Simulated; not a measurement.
`C[SiH2][Al]([F])[SiH3]` + `[NH2][Zn][OH]` → `[NH2][Zn][O][SiH3]` + `C[SiH2][AlH][F]`  (cleavage of the Si–Al bond)

Program: an electronic-structure code. Geometries: PBE0-D4/def2-TZVP. ΔE: electronic, gas phase. CCSD(T)/CBS adds triple-zeta CCSD(T) − MP2 to the extrapolated MP2 energy (def2 sets, frozen cores). Functionals use def2-TZVPP. B3LYP here is the variant with VWN-RPA as its local correlation; programs differ in this. Scalar relativity is left out up to krypton. One conformer a species, not always the lowest.

```json
{"level": "PBE-D4", "ΔE (kJ/mol)": "-69.7", "difference from CCSD(T)/CBS": "31.3"}
{"level": "r2SCAN-D4", "ΔE (kJ/mol)": "-93.3", "difference from CCSD(T)/CBS": "7.7"}
{"level": "PBE0-D4", "ΔE (kJ/mol)": "-82.2", "difference from CCSD(T)/CBS": "18.8"}
{"level": "B3LYP-D4", "ΔE (kJ/mol)": "-99.1", "difference from CCSD(T)/CBS": "1.9"}
{"level": "PBE0", "ΔE (kJ/mol)": "-83.2", "difference from CCSD(T)/CBS": "17.8"}
{"level": "B3LYP", "ΔE (kJ/mol)": "-100.1", "difference from CCSD(T)/CBS": "0.9"}
{"level": "HF/def2-TZVPP", "ΔE (kJ/mol)": "-135.4", "difference from CCSD(T)/CBS": "-34.4"}
{"level": "MP2/def2-TZVPP", "ΔE (kJ/mol)": "-110.4", "difference from CCSD(T)/CBS": "-9.4"}
{"level": "SCS-MP2/def2-TZVPP", "ΔE (kJ/mol)": "-115.8", "difference from CCSD(T)/CBS": "-14.8"}
{"level": "CCSD/def2-TZVPP", "ΔE (kJ/mol)": "-106.4", "difference from CCSD(T)/CBS": "-5.4"}
{"level": "CCSD(T)/def2-TZVPP", "ΔE (kJ/mol)": "-102.0", "difference from CCSD(T)/CBS": "-1.0"}
{"level": "HF/def2-QZVPP", "ΔE (kJ/mol)": "-137.5", "difference from CCSD(T)/CBS": "-36.5"}
{"level": "MP2/def2-QZVPP", "ΔE (kJ/mol)": "-110.5", "difference from CCSD(T)/CBS": "-9.5"}
{"level": "SCS-MP2/def2-QZVPP", "ΔE (kJ/mol)": "-115.9", "difference from CCSD(T)/CBS": "-14.9"}
{"level": "HF/CBS(def2)", "ΔE (kJ/mol)": "-137.8", "difference from CCSD(T)/CBS": "-36.8"}
{"level": "MP2/CBS(def2)", "ΔE (kJ/mol)": "-109.4", "difference from CCSD(T)/CBS": "-8.4"}
{"level": "CCSD(T)/CBS", "ΔE (kJ/mol)": "-101.0", "difference from CCSD(T)/CBS": "0"}
```

Largest T1 diagnostic among the species: 0.017.

In def2-TZVPP, CCSD(T) changes the Hartree–Fock value by +33.4 kJ/mol (the triples alone add +4.4 kJ/mol) and MP2 by +25.0 kJ/mol. From PBE to PBE0 (25 % exact exchange), in def2-TZVPP and without D4, ΔE moves by −12.7 kJ/mol.

Wall-clock times of runs on species here (6 to 13 atoms): PBE-D4/def2-TZVPP single point (4 runs), 2.1 to 3.6 s each; PBE0-D4/def2-TZVPP single point (4 runs), 2.3 to 4.5 s each; r2SCAN-D4/def2-TZVPP single point (4 runs), 3.4 to 6.5 s each; MP2/def2-QZVPP single point (2 runs), 27 to 32 s each; PBE0-D4/def2-TZVP vibrational analysis (3 runs), 65 s to 2.8 min each; CCSD(T)/def2-TZVPP single point (2 runs), 1.9 to 4.3 min each. They ran on 2 to 4 threads of Arm Neoverse V1 (where recorded). Some hosts were shared, so the times are rough. The program was a development build.
